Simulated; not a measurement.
Reaction (formal exchange of groups at the Si–Cl bond): `N[Si@H](Cl)[Si@@H](N)F` + CH₄ → `C[Si@H](N)[Si@@H](N)F` + HCl

Calculated with an electronic-structure code (gas phase, PBE0-D4/def2-TZVP geometries, no zero-point term in ΔE). CCSD(T)/CBS is the MP2 limit (def2-TZVPP, def2-QZVPP) plus CCSD(T) − MP2 in def2-TZVPP, frozen cores. This one scheme is used for every species. Functionals use def2-TZVPP. B3LYP here is the variant with VWN-RPA as its local correlation; programs differ in this. One conformer a species, not always the lowest.

```
             level  ΔE (kcal/mol)  difference from CCSD(T)/CBS
            PBE-D4           28.5                         -0.2
         r2SCAN-D4           29.7                          1.0
           PBE0-D4           28.7                          0.0
          B3LYP-D4           29.6                          0.9
           ωB97X-V           28.8                          0.1
           ωB97M-V           28.9                          0.2
            B2PLYP           29.5                          0.8
               PBE           28.6                         -0.1
            r2SCAN           29.9                          1.2
              PBE0           28.8                          0.1
             B3LYP           29.7                          1.0
     HF/def2-TZVPP           31.0                          2.3
    MP2/def2-TZVPP           28.9                          0.2
SCS-MP2/def2-TZVPP           28.8                          0.1
   CCSD/def2-TZVPP           27.7                         -1.0
CCSD(T)/def2-TZVPP           27.6                         -1.1
     HF/def2-QZVPP           31.0                          2.3
    MP2/def2-QZVPP           29.6                          0.9
SCS-MP2/def2-QZVPP           29.4                          0.7
      HF/CBS(def2)           31.0                          2.3
     MP2/CBS(def2)           30.0                          1.3
    CCSD/CBS(def2)           28.8                          0.1
       CCSD(T)/CBS           28.7                            0
```

Largest T1 diagnostic among the species: 0.011.

In def2-TZVPP, CCSD(T) changes the Hartree–Fock value by −3.4 kcal/mol (the triples alone add −0.1 kcal/mol) and MP2 changes it by −2.1 kcal/mol.

CCSD(T)/CBS has its own doubt, a few kJ/mol and more with outer-core shells, so smaller differences from it don't rank the levels.

Wall-clock times of runs on species here (2 to 15 atoms): B97M-V/def2-TZVPP single point (2 runs), 0.7 to 1 s each on 2 threads; PBE-D4/def2-TZVPP single point (4 runs), 0.25 to 3.3 s each on 2 threads, plus one NVIDIA H100 GPU for 2 of the runs; PBE0-D4/def2-TZVP vibrational analysis (2 runs), 1.5 to 1.7 s each on 2 threads; wB97M-V/def2-TZVPP single point (4 runs), 0.8 to 4.3 s each on 2 threads, plus one NVIDIA H100 GPU for 2 of the runs; CCSD(T)/def2-QZVPP single point (2 runs), 0.95 to 4.8 s each on 2 threads; PBE0-D4/def2-TZVP relaxation (4 runs), 0.65 to 59 s each on 2 threads, plus one NVIDIA H100 GPU for 2 of the runs. The processor was AMD EPYC 7R13 (where recorded). Some hosts and some GPUs were shared, so the times are rough. The program was a development build.
